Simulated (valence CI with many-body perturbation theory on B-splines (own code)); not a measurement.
Results of a calculation; reference values are marked as such.
**Sensitivity of CI+MBPT for Pr10+**

Level of theory: configuration interaction combined with many-body perturbation theory (CI+MBPT): three valence electrons over a frozen Dirac-Fock core [Kr] 4d10, a basis of 5 s, 5 p, 5 d, 5 f, 2 g functions for each j, with the one-electron correlation potential Σ1 (screened to all orders), the two-electron term Σ2, the three-electron term Σ3, Breit, model QED; selected single and double excitations, second order for the rest, scaled by the run's own slope (own B-spline code, finite nucleus).

No measured spectrum was set against this ion. As an estimate, levels hold to about 250 cm⁻¹ or 0.2 % of their energy and the worst to 1 %, as in measured heavy ions of charge 2 to 7; those with d or f electrons hold less well.

The reference run has the lowest level (5s^2 5p1/2) J=1/2 and an ionisation energy of 163.027 eV. Its largest variational space holds 4612 state functions.

Levels are named by their leading jj configuration (3d3/2^4 stands for four electrons in 3d with j = 3/2), which in mixed levels can hold well under half, so a name can repeat and another be missing. Letters in brackets count levels of one name in rising energy.

Changed runs:
A. factor on the speed of light 1 → 10; QED terms on → off
B. Davidson tolerance 2e-05 → 0.001
C. scale of Σ1 1 → 0
D. cutoff of virtual states (hartree) 6962 → 9.39 (bad on purpose)

Excitation energies of the reference run in cm⁻¹, and shifts in cm⁻¹:

```tsv
Level	Reference	B	C	D
(4f5/2 5s^2) J=5/2	4338	0	+7921	+6764
(4f7/2 5s^2) J=7/2	7692	0	+7563	+6670
(5s^2 5p3/2) J=3/2	39119	0	-1031	-226
(4f5/2 5s 5p1/2) J=5/2 [a]	142687	0	+6412	+6576
(4f7/2 5s 5p1/2) J=7/2 [a]	146555	0	+6156	+6523
(4f5/2 5s 5p1/2) J=3/2	149057	0	+6289	+6538
(5s 5p1/2^2) J=1/2	150494	0	-1502	-97
(4f5/2 5s 5p1/2) J=7/2	151348	0	+6239	+6552
(4f7/2 5s 5p1/2) J=5/2	151475	0	+6138	+6517
(4f7/2 5s 5p1/2) J=9/2	153521	0	+5961	+6488
(4f5/2 5s 5p1/2) J=5/2 [b]	159251	0	+5929	+6426
(4f7/2 5s 5p1/2) J=7/2 [b]	162760	0	+6026	+6591
Ionisation energy (eV)	163.027	0	-1.842	-0.241
```

No effect on these energies: B.

Run A ends with another lowest level, (4f5/2 5s^2) J=5/2, and an ionisation energy of 165.964 eV.

Time and hardware: 5 timed runs behind this needed 32 to 54 s of wall time each (median 53 s), on one thread of Intel Xeon Platinum 8488C (Sapphire Rapids). The hosts were shared with other jobs.
